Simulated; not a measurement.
All-electron atom: Mo4+ in [Ar] 3d10 4s2 4p5 4d2 4f1 (not the ground configuration). All-electron calculation, non-relativistic Kohn-Sham, BLYP, spin-unpolarised, spherical densities, point nucleus; relativity is left out, which matters for an element this heavy. Program: a radial shooting solver on a logarithmic mesh with Libxc functionals.

Radial electron density D(r) = 4 pi r^2 rho(r):

r (bohr)  D(r) (e/bohr)
0.002114          2.431
0.00282           4.075
0.003731          6.609
0.004976          10.59
0.006584          16.20
0.008781          23.98
0.01162           33.15
0.0155            42.80
0.0205            49.89
0.02735           52.02
0.03618           48.73
0.04826           44.57
0.06386           47.23
0.08517           58.07
0.1127            64.86
0.1503            56.13
0.1989            42.74
0.2652            43.84
0.3509            49.57
0.4681            37.20
0.6243            17.45
0.826             10.72
1.102             10.05
1.458             6.161
1.944             2.161
2.572            0.6704
3.431            0.2592
4.54            0.08303
6.055           0.01132
8.012         0.0004984

D(r) has 3 maxima, at r = 0.0261, 0.113, 0.345 bohr, and minima at 0.0515, 0.224 bohr, inside which lie 2.05, 11.18 electrons.

The calculation behind this took 0.1 s on one thread (processor not recorded).
